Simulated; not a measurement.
Harmonic frequencies (cm⁻¹) at PBE0-D4/def2-TZVP from the program: 105, 168, 362, 402, 514, 616, 698, 768, 911, 999, 1265, 1708, 1943, 1968, 3522.

Each molecule was computed in one conformer, which needn't be the lowest.

Which molecule is it?
A. `[AlH2][O]C=S`
B. `N=[CH][AlH][F]`
C. `N=[C](F)[AlH2]`
D. `F[CH]1[NH][AlH]1`

C.

Wall times of runs on species here: PBE0-D4/def2-TZVP vibrational analysis (4 runs), 33 s to 2.8 min each. They ran on 2 threads of various AMD EPYC and Intel Xeon processors (where recorded). Some shared hosts; development build.
